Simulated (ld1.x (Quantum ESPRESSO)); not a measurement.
**fermium (Fm): ultrasoft pseudisation with PBEsol, scalar-relativistic reference atom.**

ld1.x (Quantum ESPRESSO) 7.5 was run on this input:

```
&input
   title='Fm', zed=100., rel=1, dft='PBESOL', iswitch=3,
   config='[Rn] 5f12 6d0 7s2 7p0',
   nld=4, rlderiv=3.20, eminld=-6.0, emaxld=5.0, deld=0.02
 /
 &inputp
   pseudotype=3, tm=.true., lloc=-1, rcloc=2.55,
   nlcc=.false.,
   which_augfun='PSQ', rmatch_augfun_nc=.true.,
   file_pseudopw='Fm.UPF', file_wfcaegen='ae.wfc', file_wfcncgen='nc.wfc', file_beta='beta', file_chi='chi', file_wfcusgen='us.wfc'
 /
8
6S  1  0   2.00   0.00  1.60  1.75  0.0
7S  2  0   2.00   0.00  1.60  1.75  0.0
6P  2  1   6.00   0.00  2.30  2.95  0.0
7P  3  1   0.00   0.00  2.30  2.95  0.0
6D  3  2   0.00   0.00  0.70  0.90  0.0
6D  3  2   0.00   0.55  0.70  0.90  0.0
5F  4  3  12.00   0.00  0.85  1.15  0.0
5F  4  3   0.00   0.45  0.85  1.15  0.0
 &test
   configts(1)='5f12 6s2 6p6 6d0 7s2 7p0'
 /
```

Command:

```bash
ld1.x < Fm.in > Fm.out
```

Output (shortened: banner, matrices, multipoles, cross overlaps and the repeated all-electron block are left out):

```
[... start of the log left out ...]
     s(4D/4D) =  1.000000  <r> =   0.3150  <r2> =    0.1140  r(max) =   0.2922
     s(6S/6S) =  1.000000  <r> =   1.2503  <r2> =    1.7493  r(max) =   1.1415
     s(5D/5D) =  1.000000  <r> =   0.7433  <r2> =    0.6276  r(max) =   0.6753
     s(4F/4F) =  1.000000  <r> =   0.3047  <r2> =    0.1078  r(max) =   0.2484
     s(6P/6P) =  1.000000  <r> =   1.6103  <r2> =    2.9371  r(max) =   1.3942
     s(5F/5F) =  1.000000  <r> =   1.1247  <r2> =    1.5960  r(max) =   0.8248
     s(6D/6D) =  1.000000  <r> =   4.1851  <r2> =   23.1558  r(max) =   2.4165
     s(7S/7S) =  1.000000  <r> =   3.8275  <r2> =   16.7146  r(max) =   3.1814
     s(7P/7P) =  1.000000  <r> =   6.3473  <r2> =   47.1170  r(max) =   4.9895

     ------------------------ End of All-electron run ------------------------

     --------------------- Generating US pseudopotential ---------------------

      Generating local potential from pseudized AE potential:
      Matching radius rcloc =   2.5500

      Local pseudo, rcloc= 2.572 Estimated cut-off energy=     3.80 Ry
      Wfc-us  6S rcutus= 1.768  Estimated cut-off energy=    17.19 Ry
      Wfc-us  7S rcutus= 1.768  Estimated cut-off energy=    32.65 Ry
      Wfc-us  6P rcutus= 2.915  Estimated cut-off energy=    10.30 Ry
      Wfc-us  7P rcutus= 2.915  Estimated cut-off energy=    19.24 Ry
      Wfc-us  6D rcutus= 0.900  Estimated cut-off energy=   199.63 Ry
      Wfc-us  6D rcutus= 0.900  Estimated cut-off energy=   203.86 Ry
      Wfc-us  5F rcutus= 1.156  Estimated cut-off energy=   117.31 Ry
      Wfc-us  5F rcutus= 1.156  Estimated cut-off energy=   120.40 Ry

     Q pseudized with Bessel functions
     Expected ecutrho=     934.8107 due to l1=  2   l2=  3

 %%%%%%%%%%%%%%%%%%%%%%%%%%%%%%%%%%%%%%%%%%%%%%%%%%%%%%%%%%%%%%%%%%%%%%%%%%%%%%
     Error in routine chargeps (1):
     negative rho
 %%%%%%%%%%%%%%%%%%%%%%%%%%%%%%%%%%%%%%%%%%%%%%%%%%%%%%%%%%%%%%%%%%%%%%%%%%%%%%

     stopping ...
```

The run stopped because the spherical valence density built from the smooth waves and the augmentation charge turned negative at some radius.

The run took about 0.18 s on one core of a shared server CPU.
